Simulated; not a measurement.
Reaction (ligand exchange at a B–O bond): `BOC` + `C[NH][ZnH]` → `B[N](C)[ZnH]` + CH₃OH

Gas-phase electronic energies from the program, PBE0-D4/def2-TZVP geometries. CBS: MP2 limit from def2 TZ/QZ plus the TZ coupled-cluster correction, frozen cores. This one scheme is used for every species. DFT in def2-TZVPP. Scalar relativity is left out up to krypton.

Task: Is it downhill or uphill in electronic energy at CCSD(T)/CBS, and by how much? (An estimate is asked.)

Result: the program gave: Downhill: ΔE = -3.2 kcal/mol.

Task: What do these levels give: PBE-D4, PBE0-D4, ωB97X-V, SCS-MP2/def2-TZVPP, CCSD(T)/def2-TZVPP, SCS-MP2/def2-QZVPP? (Estimate.)

Result: Computed: PBE-D4 -3.3, PBE0-D4 -3.6, ωB97X-V -2.1, SCS-MP2/def2-TZVPP -3.1, CCSD(T)/def2-TZVPP -3.8, SCS-MP2/def2-QZVPP -2.7 kcal/mol.

Largest T1 diagnostic among the species: 0.016.

In def2-TZVPP, CCSD(T) changes the Hartree–Fock value by −3.2 kcal/mol (the triples alone add −0.5 kcal/mol) and MP2 by −3.1 kcal/mol. The D4 term adds −0.9 kcal/mol with B3LYP and −0.5 kcal/mol with PBE0; it sums over pairs of atoms, weighted by their polarisabilities, and B3LYP, whose exchange is more repulsive, gets the larger term.

B3LYP here is the variant with VWN-RPA as its local correlation; programs differ in this.

Wall-clock times of runs on species here (6 to 10 atoms): PBE0-D4/def2-TZVPP single point (4 runs), 1 to 2.2 s each on 2 to 4 threads; CCSD(T)/def2-QZVPP single point, 87 s on 2 threads. They ran on various AMD EPYC, Arm Neoverse and Intel Xeon processors (where recorded). Some hosts were shared, and the program was a development build.
